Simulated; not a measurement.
A made-up structure of C3H4Si, singlet:

```xyz
8
angstrom
C -1.0590 -0.3191 0.7021
Si 0.5934 -0.5748 1.4236
C 0.9150 0.5088 -0.2062
C -0.3669 -0.1535 -0.4730
H 1.7543 0.3106 -0.8703
H 0.8326 1.5612 0.0475
H -2.0641 -0.7069 0.8062
H 1.3245 -0.7781 2.6238
```

It is relaxed with PBE-D4/def2-SVP and then PBE0-D4/def2-TZVP. Atoms count as bonded within 1.22 times the sum of their covalent radii (H–H: 0.88 Å). The end point is not checked to be a true minimum.

Task: Does its bonding change? (Judge from chemistry; the calculation decides.)

Result: The calculation gives: No: no bond forms or breaks.

Where it ends: The first stage lowers the energy by 2.54 eV in 11 steps. It ends as C₃H₄Si (C1=C2C[SiH]12):
```json
{"atom": "C1", "x (Å)": "-1.1045", "y (Å)": "-0.4838", "z (Å)": "0.7162"}
{"atom": "Si2", "x (Å)": "0.4511", "y (Å)": "0.1749", "z (Å)": "1.8011"}
{"atom": "C3", "x (Å)": "0.9450", "y (Å)": "0.5886", "z (Å)": "-0.1504"}
{"atom": "C4", "x (Å)": "-0.2520", "y (Å)": "-0.1296", "z (Å)": "-0.1508"}
{"atom": "H5", "x (Å)": "1.8514", "y (Å)": "0.0957", "z (Å)": "-0.4915"}
{"atom": "H6", "x (Å)": "0.8771", "y (Å)": "1.6439", "z (Å)": "-0.3965"}
{"atom": "H7", "x (Å)": "-2.0788", "y (Å)": "-0.9105", "z (Å)": "0.8577"}
{"atom": "H8", "x (Å)": "1.2405", "y (Å)": "-1.1311", "z (Å)": "1.8678"}
```

For scale, one of the runs: PBE0-D4/def2-TZVP relaxation, 154 basis functions, launched by `dft run in.yaml --threads 2 --pin off --events-out ev --progress --plain --max-ram 4352MiB`. The run took about 23 s on 2 CPU threads of an Arm Neoverse V2 (shared host).
